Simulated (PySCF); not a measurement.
BaF (SMILES [F][Ba+]), charge +1, singlet, at a GFN2-xTB geometry (such geometries of metal compounds can be far from the true shape) (core potentials on Ba).

Here is a job for PySCF.
```python
from pyscf import gto, scf, dft, tdscf

mol = gto.M(
    atom='''
Ba   -0.000000   -0.000000   -0.325436
F     0.000000    0.000000    2.024934
''',
    basis='def2-svp',
    ecp={'Ba': 'def2-svp'},
    charge=1,
    spin=0,
    verbose=4,
)

mf = dft.RKS(mol)
mf.xc = 'wb97x'
mf.kernel()
td = mf.TDDFT()
td.nstates = 5
td.kernel()
td.analyze(verbose=3)
```

Task: Give the number of basis functions at the level WB97X/def2-SVP, TDDFT run with PySCF.

Result: 37

Task: What HOMO energy does WB97X/def2-SVP, TDDFT give?

Result: -15.00 eV

Task: Estimate the excitation energies found that WB97X/def2-SVP, TDDFT returns for this input.

Result: 6.14, 6.14, 6.25, 6.48, 6.48 eV
